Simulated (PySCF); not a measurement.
BClF₂H₃N, neutral, multiplicity 1. Atoms are numbered in the order given.

```xyz
8

B     -0.2275     0.3185     0.0000
F     -0.8000     0.7863    -1.1563
F     -0.8000     0.7863     1.1563
Cl     0.0807    -1.5142     0.0000
N      1.3167     0.9610     0.0000
H      1.8291     0.6383     0.8332
H      1.2904     1.9926     0.0000
H      1.8291     0.6383    -0.8332
```
Charge 0, spin multiplicity 1.

The structure is a stationary point at PBE-D3(BJ)/def2-SVP.

The numbers are results of PySCF 2.14.0 with PBE-D3(BJ)/def2-SVP, not measurements.

Frequencies are harmonic and unscaled.

Computed vibrational spectrum:
```json
[
 {"mode": "1", "ν (cm⁻¹)": "113", "IR (km/mol)": "0.0", "Raman (Å⁴/amu)": "0.2", "depolarisation": "0.75", "moving atoms (share of kinetic energy)": "H 98 %"},
 {"mode": "2", "ν (cm⁻¹)": "234", "IR (km/mol)": "12.4", "Raman (Å⁴/amu)": "0.3", "depolarisation": "0.25", "moving atoms (share of kinetic energy)": "N 31 %, H 25 %, F 21 %, Cl 20 %"},
 {"mode": "3", "ν (cm⁻¹)": "255", "IR (km/mol)": "7.7", "Raman (Å⁴/amu)": "0.6", "depolarisation": "0.75", "moving atoms (share of kinetic energy)": "F 62 %, N 15 %, H 13 %, Cl 10 %"},
 {"mode": "4", "ν (cm⁻¹)": "337", "IR (km/mol)": "1.9", "Raman (Å⁴/amu)": "0.7", "depolarisation": "0.75", "moving atoms (share of kinetic energy)": "F 58 %, H 16 %, B 13 %, Cl 10 %"},
 {"mode": "5", "ν (cm⁻¹)": "369", "IR (km/mol)": "1.1", "Raman (Å⁴/amu)": "2.1", "depolarisation": "0.60", "moving atoms (share of kinetic energy)": "Cl 45 %, F 44 %"},
 {"mode": "6", "ν (cm⁻¹)": "425", "IR (km/mol)": "6.7", "Raman (Å⁴/amu)": "1.0", "depolarisation": "0.56", "moving atoms (share of kinetic energy)": "N 44 %, F 40 %, H 11 %"},
 {"mode": "7", "ν (cm⁻¹)": "571", "IR (km/mol)": "14.7", "Raman (Å⁴/amu)": "4.8", "depolarisation": "0.08", "moving atoms (share of kinetic energy)": "F 42 %, B 18 %, Cl 15 %, H 13 %, N 12 %"},
 {"mode": "8", "ν (cm⁻¹)": "685", "IR (km/mol)": "117.5", "Raman (Å⁴/amu)": "3.6", "depolarisation": "0.74", "moving atoms (share of kinetic energy)": "B 56 %, H 23 %, N 10 %"},
 {"mode": "9", "ν (cm⁻¹)": "789", "IR (km/mol)": "1.0", "Raman (Å⁴/amu)": "1.2", "depolarisation": "0.75", "moving atoms (share of kinetic energy)": "H 66 %, N 21 %, F 13 %"},
 {"mode": "10", "ν (cm⁻¹)": "833", "IR (km/mol)": "157.0", "Raman (Å⁴/amu)": "0.7", "depolarisation": "0.64", "moving atoms (share of kinetic energy)": "H 34 %, B 31 %, F 23 %, N 11 %"},
 {"mode": "11", "ν (cm⁻¹)": "1086", "IR (km/mol)": "372.9", "Raman (Å⁴/amu)": "0.5", "depolarisation": "0.72", "moving atoms (share of kinetic energy)": "B 67 %, F 22 %"},
 {"mode": "12", "ν (cm⁻¹)": "1247", "IR (km/mol)": "179.3", "Raman (Å⁴/amu)": "5.1", "depolarisation": "0.30", "moving atoms (share of kinetic energy)": "H 82 %, N 18 %"},
 {"mode": "13", "ν (cm⁻¹)": "1259", "IR (km/mol)": "268.9", "Raman (Å⁴/amu)": "0.3", "depolarisation": "0.75", "moving atoms (share of kinetic energy)": "B 74 %, F 21 %"},
 {"mode": "14", "ν (cm⁻¹)": "1544", "IR (km/mol)": "26.3", "Raman (Å⁴/amu)": "5.6", "depolarisation": "0.75", "moving atoms (share of kinetic energy)": "H 95 %"},
 {"mode": "15", "ν (cm⁻¹)": "1560", "IR (km/mol)": "17.2", "Raman (Å⁴/amu)": "7.3", "depolarisation": "0.72", "moving atoms (share of kinetic energy)": "H 96 %"},
 {"mode": "16", "ν (cm⁻¹)": "3363", "IR (km/mol)": "10.0", "Raman (Å⁴/amu)": "145.6", "depolarisation": "0.04", "moving atoms (share of kinetic energy)": "H 98 %"},
 {"mode": "17", "ν (cm⁻¹)": "3488", "IR (km/mol)": "42.6", "Raman (Å⁴/amu)": "82.6", "depolarisation": "0.71", "moving atoms (share of kinetic energy)": "H 92 %, N 8 %"},
 {"mode": "18", "ν (cm⁻¹)": "3503", "IR (km/mol)": "60.2", "Raman (Å⁴/amu)": "34.9", "depolarisation": "0.75", "moving atoms (share of kinetic energy)": "H 92 %, N 8 %"}
]
```
